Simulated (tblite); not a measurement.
Compound: C7H11F3O.
Bonds: C1–C2 (double), C2–O3, O3–C4, C4–F5, C4–F6, C4–F7, C2–C8, C8–C9, C8–C10, C8–C11. Hydrogens: H12, H13 on C1; H14, H15, H16 on C9; H17, H18, H19 on C10; H20, H21, H22 on C11.

The geometry is computed with GFN2-xTB (gas phase).

Task: What internal coordinates does the optimisation give?

Result: 
| bond | length (Å) |
| --- | --- |
| C1=C2 | 1.320 |
| C2–O3 | 1.415 |
| O3–C4 | 1.312 |
| C4–F5 | 1.333 |
| C4–F6, C4–F7 | 1.346 |
| C2–C8 | 1.515 |
| C8–C9, C8–C10, C8–C11 | 1.532 |
| C1–H12 | 1.072 |
| C1–H13 | 1.075 |
| C9–H14 and 8 like bonds | 1.087 |

Bonds in one row agree within 0.01 Å and their mean is given. A selection of angles:
| angle | degrees |
| --- | --- |
| C2–C1–H12 | 120.5 |
| C2–C1–H13 | 123.8 |
| H12–C1–H13 | 115.7 |
| C1–C2–O3 | 123.3 |
| C1–C2–C8 | 127.7 |
| O3–C2–C8 | 109.0 |
| C2–O3–C4 | 121.0 |
| O3–C4–F5 | 108.7 |
| O3–C4–F6 | 114.7 |
| F5–C4–F6 | 106.3 |
| C2–C8–C9 | 108.3 |
| C2–C8–C10 | 111.5 |
| C9–C8–C10 | 109.4 |
| C8–C9–H14 | 110.4 |
| C8–C9–H16 | 110.5 |
| H14–C9–H15 | 108.6 |
| H17–C10–H19 | 108.2 |

Dihedral angles: C1–C2–O3–C4 1° (synperiplanar); C2–O3–C4–F5 180° (antiperiplanar); C1–C2–C8–C9 -119° (anticlinal).

The C–O distances run from 1.312 Å (O3–C4, drawn single) to 1.415 Å (C2–O3, drawn single), a spread of 0.103 Å. Of the pairs four or more bonds apart, C10···H12 is among the closest relative to their van der Waals radii: 2.56 Å, 88 % of the sum of Bondi's values. The 5 C–C bonds span 1.320 Å (C1=C2, drawn double) to 1.535 Å (C8–C9, drawn single), a spread of 0.215 Å.

Its GFN2-xTB frequencies are all real (lowest 28 cm⁻¹). One conformer, not necessarily the lowest.

The run took 1.9 s wall on one thread of an Arm Neoverse V1, shared host with 32 logical CPUs at a one-minute load of 54. That covers the optimisation of the geometry.
